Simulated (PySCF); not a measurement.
Ga(H)2(Me)(OH2) (CH7GaO), SMILES O.[CH3][GaH2] (of its parts, which are bonded in the computed structure), neutral, multiplicity 1.

Coordinates come from a ωB97X-D3(BJ)/def2-SVP optimisation.

These are ωB97X-D3(BJ)/def2-SVP run with PySCF 2.14.0 values and carry that method's errors.

Frequencies are harmonic and unscaled.

Computed vibrational spectrum:
```csv
mode,ν (cm⁻¹),IR (km/mol),moving atoms (share of kinetic energy)
1,75,43.9,H 97 %
2,81,9.6,H 95 %
3,129,3.7,"C 30 %, O 28 %, H 27 %, Ga 15 %"
4,277,31.2,"O 73 %, Ga 20 %"
5,339,14.4,H 97 %
6,430,307.7,"H 88 %, O 11 %"
7,436,20.3,H 99 %
8,580,25.2,"C 60 %, H 24 %, Ga 16 %"
9,637,45.1,"H 85 %, C 9 %"
10,646,17.5,H 91 %
11,767,175.9,"H 88 %, C 8 %"
12,778,81.9,"H 79 %, C 18 %"
13,781,187.8,H 95 %
14,1241,11.6,"H 80 %, C 20 %"
15,1445,0.6,H 96 %
16,1447,1.7,H 95 %
17,1617,74.3,H 93 %
18,1910,377.7,H 98 %
19,1933,172.5,H 99 %
20,3059,11.2,H 97 %
21,3153,13.8,"H 91 %, C 9 %"
22,3166,13.7,"H 91 %, C 9 %"
23,3840,80.1,H 96 %
24,3933,128.4,H 93 %
```
